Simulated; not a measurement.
Reactions of `BCC(B)C`.

Computed with an electronic-structure code on PBE0-D4/def2-TZVP structures; ΔE is electronic, products minus reactants. CCSD(T)/CBS adds triple-zeta CCSD(T) − MP2 to the extrapolated MP2 energy (def2 sets, frozen cores). This one scheme is used for every species. DFT in def2-TZVPP. Elements past krypton have def2 core potentials. For I, Se outer-core shells are correlated without core-valence functions, which leaves a few kJ/mol of doubt a bond. Scalar relativity is left out up to krypton. Each species was taken in one conformer, which may not be the lowest. Close contacts that the SMILES don't draw, and that count in the energies: F···B 1.84 Å in `B[SiH2][SiH2]CF`.

| reaction | HF/CBS(def2) (kJ/mol) | PBE-D4 (kJ/mol) | ωB97M-V (kJ/mol) | ωB97X-V (kJ/mol) | CCSD(T)/CBS(def2) (kJ/mol) |
| --- | --- | --- | --- | --- | --- |
| `BCC(B)C` + `BS` → `BSB` + `BC(C)C` | -105 | -27 | -40 | -49 | -47 |
| `BCC(B)C` + H–F → `BC(C)F` + `BC` | -34 | 63 | 47 | 36 | 59 |
| `BCC(B)C` + `C=C(N)I` → `C=C(I)NC` + `BCCB` | 17 | 22 | 24 | 22 | 24 |
| `BCC(B)C` + `N[SiH](F)F` → `BN[SiH](F)F` + `BC(C)C` | -171 | -95 | -110 | -116 | -112 |
| `BCC(B)C` + `FC[SiH2][SiH3]` → `B[SiH2][SiH2]CF` + `BC(C)C` | 6 | 29 | 25 | 20 | 24 |
| `BCC(B)C` + `CC=N` → `BN=CC` + `BC(C)C` | -147 | -99 | -99 | -103 | -98 |
| `BCC(B)C` + silanol → `BC(C)O[SiH3]` + `BC` | -10 | 73 | 58 | 48 | 61 |
| `BCC(B)C` + `OB(S)Cl` → `BSB(O)Cl` + `BC(C)C` | -105 | -40 | -49 | -56 | -54 |
| `BCC(B)C` + `FC(F)(F)[SeH]` → `C[Se]C(F)(F)F` + `BCCB` | -10 | -4 | -4 | -5 | -5 |

Largest T1 diagnostic: 0.015, for `BN=CC`.

Wall-clock times of runs on species here (2 to 15 atoms): PBE-D4/def2-TZVPP single point (22 runs), 0.2 to 5.5 s each; B97M-V/def2-TZVPP single point (18 runs), 0.45 to 13 s each; PBE0-D4/def2-TZVP relaxation (22 runs), 0.76 to 96 s each; PBE0-D4/def2-TZVP vibrational analysis (18 runs), 1.2 s to 5.3 min each. They ran on 2 to 4 threads of various AMD EPYC, Arm Neoverse and Intel Xeon processors (where recorded). Some hosts were shared, and the program was a development build.
